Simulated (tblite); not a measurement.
Give a GFN2-xTB geometry of `C1[Si@H]([C@@H](CC1)C=[N])O` [radical]. (Doublet state.)

Z-matrix in Å and degrees, rows numbered from 1:
```
N 
C   1  1.2212
C   2  1.5015  1  126.59
C   3  1.5282  2  113.18  1  -139.13
C   4  1.5283  3  107.30  2  -163.60
C   5  1.5339  4  108.00  3    51.68
Si  6  1.9104  5  105.73  4   -35.70
O   7  1.6218  3  114.48  2   -97.75
H   2  1.1006  1  121.33  3   178.76
H   3  1.0949  2  107.43  1   -17.96
H   4  1.0932  3  109.64  2   -45.33
H   4  1.0921  3  111.55  2    74.30
H   5  1.0913  4  110.89  3   174.24
H   5  1.0926  4  108.97  3   -67.43
H   6  1.0898  5  109.26  4    82.95
H   6  1.0886  5  110.94  4  -159.95
H   7  1.4536  3  115.57  2    20.22
H   8  0.9543  7  123.91  3   -41.67
```

Of the pairs four or more bonds apart, H9···H11 is among the closest relative to their van der Waals radii: 2.37 Å, 99 % of the sum of Bondi's values. The C–C distances run from 1.502 Å (C2–C3, drawn single) to 1.534 Å (C5–C6, drawn single), a spread of 0.032 Å. C2 (carbon bonded to C, N and H) is planar (angles 126.6°, 121.3° and 112.1°, sum 360.0°, 0.01 Å off the plane of its three neighbours). Si7 (silicon bonded to 2 C, O and H) has angles from 92.3° to 117.5°.

Computed geometry: GFN2-xTB, gas phase. This method treats the open shell by occupation alone, without spin polarisation.

Point group: C1 (no symmetry element, even within 0.4 Å). Its GFN2-xTB frequencies are all real (lowest 62 cm⁻¹). Torsions: N1–C2–C3–C4 -139°, C6–Si7–O8–H 65°, C2–C3–C4–C5 -164°, C3–C4–C5–C6 52°, C4–C5–C6–Si7 -36°, C5–C6–Si7–O8 -109°. 3 starts were optimised and ended at 0.00, 0.12 and 0.20 kcal/mol (GFN2-xTB); the lowest of these is shown.

The run took 0.86 s of wall time on one thread, Arm Neoverse V1 (aarch64), shared host with 32 logical CPUs at a one-minute load of 8.6. This is the geometry optimisation.

One conformer stands for the species.
